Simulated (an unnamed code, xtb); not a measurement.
C5H8O2: which of two isomers lies lower

We compare I, `O=C1CCCCO1`, a singlet, with II, `C/C=C/C(=O)OC`, a singlet. Both are isolated molecules in the gas phase, relaxed with B3LYP/def2-SVP; the shapes shown needn't be the lowest conformers.

I (Å):

```xyz
15

C    -1.1960    0.1196   -1.6513
C    -0.1712   -0.1973   -0.5662
C    -0.7495   -0.6292    0.7835
C    -1.8736   -1.6359    0.5466
C    -2.9408   -1.0012   -0.3304
O    -0.9274    0.7706   -2.6242
O    -2.4292   -0.4349   -1.5454
H     0.4924    0.6760   -0.4888
H     0.4466   -1.0118   -0.9866
H     0.0432   -1.0522    1.4207
H    -1.1509    0.2481    1.3217
H    -2.3376   -1.9592    1.4928
H    -1.4744   -2.5417    0.0567
H    -3.7009   -1.7318   -0.6445
H    -3.4607   -0.1986    0.2243
```

II (Å):

```yaml
atoms:
  - { symbol: C, position_ang: [0.4202, 3.4970, 0.4805] }
  - { symbol: C, position_ang: [-0.3232, 2.2052, 0.3813] }
  - { symbol: C, position_ang: [0.1089, 1.0176, 0.8313] }
  - { symbol: C, position_ang: [-0.7181, -0.2034, 0.6763] }
  - { symbol: C, position_ang: [-0.7882, -2.5184, 1.1085] }
  - { symbol: O, position_ang: [-1.8107, -0.2632, 0.1590] }
  - { symbol: O, position_ang: [-0.0896, -1.2799, 1.1978] }
  - { symbol: H, position_ang: [1.3941, 3.3804, 0.9791] }
  - { symbol: H, position_ang: [0.5901, 3.9272, -0.5223] }
  - { symbol: H, position_ang: [-0.1706, 4.2453, 1.0378] }
  - { symbol: H, position_ang: [-1.3086, 2.2239, -0.1013] }
  - { symbol: H, position_ang: [1.0776, 0.9005, 1.3253] }
  - { symbol: H, position_ang: [-1.7524, -2.4660, 1.6377] }
  - { symbol: H, position_ang: [-0.1403, -3.2719, 1.5740] }
  - { symbol: H, position_ang: [-0.9873, -2.7837, 0.0585] }
```

Energies in hartree; the thermal terms are from GFN2-xTB frequencies at re-optimised GFN2-xTB minima (ideal gas, soft modes damped towards free rotors, one conformer each, 298.15 K, 1 atm) and include the zero-point energy:

|  | I | II |
| --- | --- | --- |
| E, CCSD(T)/def2-SVP | −344.609380 | −344.591294 |
| E, MP2/def2-SVP | −344.518547 | −344.497593 |
| E, MP2/def2-TZVPP | −345.161002 | −345.140244 |
| zero-point energy | 0.124381 | 0.119369 |
| H(298 K) − E | 0.131637 | 0.128906 |
| G(298 K) − E | 0.094019 | 0.085978 |

Question: Correct the CCSD(T) difference for the basis set by the MP2 change, then work out ΔE, ΔE₀, ΔH and ΔG for I → II in kcal/mol (1 Eh = 627.51 kcal/mol) and the equilibrium ratio [II]/[I].

Answer: 1. Differences II − I: CCSD(T) +0.018086, MP2 in the small set +0.020954, MP2 in the large set +0.020758 Eh.
2. ΔE = +0.018086 + (+0.020758 − (+0.020954)) = +0.017890 Eh = +11.23 kcal/mol.
3. ΔE₀ = ΔE + ΔZPE = +0.017890 + (−0.005012) Eh = +8.08 kcal/mol.
4. ΔH = ΔE + (−0.002731) Eh = +9.51 kcal/mol.
5. ΔG = ΔE + (−0.008041) Eh = +6.18 kcal/mol, so ΔS = (ΔH − ΔG)/T = +46.8 J/(mol K).
6. kT = 0.9442 mEh, so K = [II]/[I] = exp(−ΔG/kT) = exp(−10.43) ≈ 2.9 × 10^−5.

Structure I is favoured at this temperature. An error of 1 kcal/mol in ΔG would change K by a factor of 5.4. Mirror images and further conformers aren't counted.

As drawn, II has 1 C=C in place of 2 C–C. Structure I has a 6-membered ring, II no ring.

Other levels gave ΔE = +21.3 (GFN2-xTB); +37.9 (HF/STO-3G, GFN2-xTB geometries); +13.0 (r2SCAN-D4/def2-SVP, GFN2-xTB geometries); +9.1 (B3LYP/def2-SVP); +8.3 (HF/def2-SVP); +13.1 (MP2/def2-SVP); +11.3 (CCSD(T)/def2-SVP) kcal/mol. The correlated steps freeze 7 core orbitals. Programs: unnamed code, xtb 6.7.1.

Wall time of the runs with 15 atoms in the input: unnamed code (10 runs), 0.16 to 26 s each. They ran on 4 threads of Arm Neoverse V1. The times give a sense of scale. The hosts were shared with other jobs. The unnamed code was a development build.
